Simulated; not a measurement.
Reactions of C$_{2}$H$_{8}$BNO (`COB(C)N`).

Calculated with an electronic-structure code (gas phase, PBE0-D4/def2-TZVP geometries, no zero-point term in ΔE). CCSD(T)/CBS is the MP2 limit (def2-TZVPP, def2-QZVPP) plus CCSD(T) − MP2 in def2-TZVPP, frozen cores. This one scheme is used for every species. For Br, Ga outer-core shells are correlated without core-valence functions, which leaves a few kJ/mol of doubt a bond. Scalar relativity is left out up to krypton. One conformer a species, not always the lowest. Close contacts that the SMILES don't draw, and that count in the energies: Cl···B 2.28 Å in `B[SiH2][SiH2]Cl`.

(1) Order these by ΔE at CCSD(T)/CBS, lowest first. (Estimate.)
A. `COB(C)N` + `NB(O)Cl` → `CB(N)B(O)Cl` + `CON`
B. `COB(C)N` + `[Cl][Ga]([Cl])[Br]` → `CB(N)Br` + `C[O][Ga]([Cl])[Cl]`
C. `COB(C)N` + `[SiH3]O[SiH](S)Cl` → `CB(N)S` + `CO[SiH](Cl)O[SiH3]`
D. `COB(C)N` + `NCBO` → `COBCN` + `CB(N)O`
E. `COB(C)N` + `[NH2][Al]([SH])[Cl]` → `COB(C)S` + `[NH2][Al]([NH2])[Cl]`
F. `COB(C)N` + `B[SiH2][SiH2]Cl` → `BB(C)OC` + `N[SiH2][SiH2]Cl`
G. `COB(C)N` + `C=C(N)O` → `C=C(N)OC` + `CB(N)O`

Largest T1 diagnostic: 0.013, for `CB(N)B(O)Cl`.

## Answers

(1) G (-14.9 kJ/mol), C (-4.6 kJ/mol), D (+11.7 kJ/mol), E (+52.1 kJ/mol), F (+70.6 kJ/mol), B (+93.1 kJ/mol), A (+456.1 kJ/mol).

Wall times of runs on species here (4 to 13 atoms): PBE0-D4/def2-TZVPP single point (21 runs), 1.8 to 12 s each on 2 to 4 threads, plus one NVIDIA H100 GPU for one of the runs; PBE0-D4/def2-TZVP vibrational analysis (15 runs), 54 s to 3.6 min each on 2 to 4 threads. They ran on various AMD EPYC, Arm Neoverse and Intel Xeon processors (where recorded). Some hosts and some GPUs were shared, and the program was a development build.
